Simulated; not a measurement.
Program: an electronic-structure code.

Input file:

```yaml
crystal:
  lattice:
    - [10.46, 0.0, 0.0]
    - [0.0, 10.46, 0.0]
    - [0.0, 0.0, 10.46]
  atoms:
    - { symbol: K, position: [0.01661584, 0.42365274, -0.12852017] }
    - { symbol: K, position: [0.7226839, 0.05726631, 0.05854662] }
    - { symbol: K, position: [0.13374929, 0.7962011, 0.01943273] }
    - { symbol: K, position: [0.03991494, -0.31362227, 0.4193711] }
    - { symbol: K, position: [0.24532396, 0.144581, 0.08673964] }
    - { symbol: K, position: [0.46209523, 0.46547281, 0.02332101] }
    - { symbol: K, position: [0.39076771, -0.30721115, 0.61452029] }
    - { symbol: K, position: [0.70741065, -0.021821, 0.52551862] }
    - { symbol: K, position: [0.02696815, 0.084069, 0.45345094] }
    - { symbol: K, position: [0.40880513, 0.99442545, 0.36214213] }
    - { symbol: K, position: [0.23820465, 0.35701244, 0.61160026] }
    - { symbol: K, position: [0.15135303, 0.4793417, 0.233085] }
    - { symbol: K, position: [0.70773487, 0.64252223, 0.33283684] }
    - { symbol: K, position: [0.63008343, 0.41213522, 0.6356667] }
    - { symbol: K, position: [0.34093215, 1.00874325, 0.74452254] }
    - { symbol: K, position: [0.82348008, 0.74257614, 0.79856384] }
    - { symbol: Na, position: [0.54756667, 0.32023475, 0.35883218] }
basis:
  ecutwfc: 420.0
kpoints:
  mp_grid: { grid: [2, 2, 2] }
hamiltonian:
  xc: pbesol
scf:
  occupations: { method: fermi_dirac, width: 0.05 }
  lower_state_search: "off"
  max_iter: 88
md:
  timestep: 2
  n_steps: 25
  ensemble: nvt
  temperature: 1680.0
  initial_velocities: maxwell_boltzmann
  seed: 900997
  friction: 0.01
```

Run as:

```bash
$ dft run input.yaml --threads 4 --pin off --max-ram 10240MiB --backend cpu --events-out ev --progress --plain --runs-dir out
```

Problem. What does the program answer?

Solution. The input was rejected before any iteration.

```
Error: YAML parse error: error: line 37 column 13: unknown variant `nvt`, expected one of nve, nve_milne, nvt_langevin, nvt_nose_hoover, npt_langevin
  --> <input>:37:13
   |
35 |   timestep: 2
36 |   n_steps: 25
37 |   ensemble: nvt
   |             ^ unknown variant `nvt`, expected one of nve, nve_milne, nvt_langevin, nvt_nose_hoover, npt_langevin
38 |   temperature: 1680.0
39 |   initial_velocities: maxwell_boltzmann
```

The PBEsol dynamics run behind this (17 atoms in its input) lasted 0.02 s of wall time on 4 threads of Intel Xeon 6975P-C (Granite Rapids). The host was shared, so the time is rough. The program was a development build.
